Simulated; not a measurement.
Program: an electronic-structure code.

Input file:

```yaml
crystal:
  periodic: [false, false, false]
  atoms:
    - { symbol: Hf, position_ang: [-0.053203, -0.042367, 0.136965] }
    - { symbol: Cl, position_ang: [0.107438, 0.2829, 2.484544] }
    - { symbol: Cl, position_ang: [2.098244, -0.017984, -0.869869] }
    - { symbol: O, position_ang: [-1.101396, 1.372985, -0.611761] }
    - { symbol: H, position_ang: [-1.730295, 1.969676, -1.037085] }
    - { symbol: O, position_ang: [-0.87188, -1.739351, -0.196076] }
    - { symbol: H, position_ang: [-1.384909, -2.522258, -0.433117] }
basis:
  gaussian: { orbitals: def2-SVP }
hamiltonian:
  xc: pbe
md:
  timestep: 4.0
  n_steps: 25
  ensemble: nvt_langevin
  temperature: 1500.0
  initial_velocities: maxwell_boltzmann
  seed: 25107
  friction: 0.005
  dt: 0.5
```

Run as:

```bash
$ dft run input.yaml --threads 2 --pin off --max-ram 3072MiB --backend cpu --events-out ev --progress --plain --runs-dir out
```

Question: What happens when this is run?

Answer: The input was rejected before any iteration.

```
Error: YAML parse error: error: line 23 column 3: unknown field `dt`, expected one of timestep, n_steps, ensemble, temperature, temperature_schedule, friction, pressure, stress_2d, fix_cell, beads, quantum_up_to, nose_hoover, initial_velocities, initial_site_velocities, seed, constraints, density_extrapolation, masses
  --> <input>:23:3
   |
21 |   seed: 25107
22 |   friction: 0.005
23 |   dt: 0.5
   |   ^ unknown field `dt`, expected one of timestep, n_steps, ensemble, temperature, temperature_schedule, friction, pressure, stress_2d, fix_cell, beads, quantum_up_to, nose_hoover, initial_velocities, initial_site_velocities, seed, constraints, density_extrapolation, masses
```

Run time: the PBE/def2-SVP dynamics run behind this (7 atoms in its input) lasted 0.02 s of wall time on 2 threads of Arm Neoverse V2. The host was shared, and the program was a development build.
